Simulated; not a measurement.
## Worked example: CHBr3 + Cd(CH3)2 → C2H4Br2 + Cd(CH3)Br

Gas-phase species: CHBr3 (bromoform) `BrC(Br)Br`, singlet; Cd(CH3)2 (dimethylcadmium), singlet; C2H4Br2 (1,1-dibromoethane) `CC(Br)Br`, singlet; Cd(CH3)Br, singlet. The partners trade Br for CH3: C–Br and Cd–CH3 bonds give way to C–CH3 and Cd–Br.

Shapes, held fixed at every level: PBE0-D4/def2-TZVP. Programs: an electronic-structure code. Electronic energies: no zero-point or thermal term.

At CCSD(T)/def2-TZVPP; 1 Eh = 2625.50 kJ/mol:

| species | energy (Eh) |
| --- | --- |
| CHBr3 | -7756.741522 |
| Cd(CH3)2 | -247.221031 |
| C2H4Br2 | -5223.890235 |
| Cd(CH3)Br | -2780.158923 |

**Question.** Work out ΔE of the reaction at this level.

**Answer.** 
1. Products less reactants: (-5223.890235) + (-2780.158923) − [(-7756.741522) + (-247.221031)] = -0.086605 Eh = -227.4 kJ/mol.

Other levels give -300.0 (HF/def2-SVP) to -216.0 kJ/mol (SPW92/def2-TZVPP). No measured value is set beside it here. For atoms past krypton def2 sets carry core potentials with scalar relativity. Relativity is left out for Br. Outer-core shells of Br, Cd are correlated, in sets that cover them unevenly. The median of the other correlated levels is -236.8 kJ/mol.

Cost: 35 timed runs behind this (inputs of 5 to 9 atoms) took 0.55 s to 2.4 min of wall time each (median 5.5 s), on 2 to 4 threads of Arm Neoverse V1 or Arm Neoverse V2 (where recorded). Some hosts were shared, so the times are rough. The program was a development build.
